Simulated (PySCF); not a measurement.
C2H7AsBN.
Bonds: B1–N2, N2–C3, C3–C4, C4–As5, B1–As5. Hydrogens: H6 on B1; H7 on N2; H8, H9 on C3; H10, H11 on C4; H12 on As5.

The closed-shell ground state was solved at several levels (PySCF, density fitting, gas phase). The structure is a single GFN2-xTB conformer in the gas phase; no vibrational or solvent corrections. Relativistic effects, spin–orbit coupling among them, are left out although an element past zinc is present.

```tsv
level	basis functions	total energy (Eh)	HOMO (eV)	LUMO (eV)	gap (eV)	dipole (D)
PBE0/pcSseg-1	144	-2395.2142	-6.83	-0.11	6.72	2.88
CAM-B3LYP/def2-SVPD	174	-2395.5834	-8.07	0.80	8.87	2.71
```

Q: What might B3LYP/pcJ-1 (pcSseg-1 on As) (219 basis functions) give for the same quantities?

A: Total energy -2395.7647 Eh, HOMO -6.59 eV, LUMO -0.28 eV, gap 6.31 eV, dipole 2.80 D.

Q: Over all these levels, which gives the widest orbital gap and which the narrowest?

A: CAM-B3LYP/def2-SVPD (range-separated hybrid) has the widest, 8.87 eV, and B3LYP/pcJ-1 (pcSseg-1 on As) (global hybrid, 20 % exact exchange) the narrowest, 6.31 eV. Functional and basis both differ between the two, so the spread mixes both effects.

Q: How far do the dipole and the HOMO energy spread over the levels?

A: The dipole runs from 2.71 to 2.88 D (mean 2.80 D) and the HOMO from -8.07 to -6.59 eV.

Cost: 3 timed runs behind this (inputs of 12 atoms) took 17 to 49 s of wall time each, on one thread of Arm Neoverse V1. Of these: PBE0/pcSseg-1 NMR shielding, 17 s; TDDFT CAM-B3LYP/def2-SVPD, 31 s. This isn't a like-for-like benchmark. The hosts were shared with other jobs.
